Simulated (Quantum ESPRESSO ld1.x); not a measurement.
Problem. Coherent X-ray form factor from a spherical all-electron density. Method: Dirac Kohn-Sham, PBE, spin-unpolarised, spherical densities, point nucleus; computed with ld1.x of Quantum ESPRESSO 7.5.

| sin(theta)/lambda (1/angstrom) | f0 (electrons) |
|---|---|
| 0.05 | 84.162 |
| 0.1 | 81.819 |
| 0.15 | 78.404 |
| 0.2 | 74.440 |
| 0.25 | 70.366 |
| 0.3 | 66.461 |
| 0.4 | 59.525 |
| 0.5 | 53.647 |
| 0.6 | 48.548 |
| 0.8 | 40.223 |
| 1 | 33.908 |
| 1.25 | 27.796 |
| 1.5 | 23.017 |
| 2 | 16.900 |

The species is in the configuration that NIST lists as its ground one. Which atom or ion scatters so?

Solution. The actinium ion Ac4+, [Hg] 6p5. Extrapolating in s^2 from the first two rows gives f0(0) = 84.9, near the electron count 85; among species with that count, the fall with angle is slower the higher Z, and the table is that of Z = 89; from so few rows the species is fixed only to a neighbour or two.

The run behind this took 0.92 s of wall time on one thread (processor not recorded).
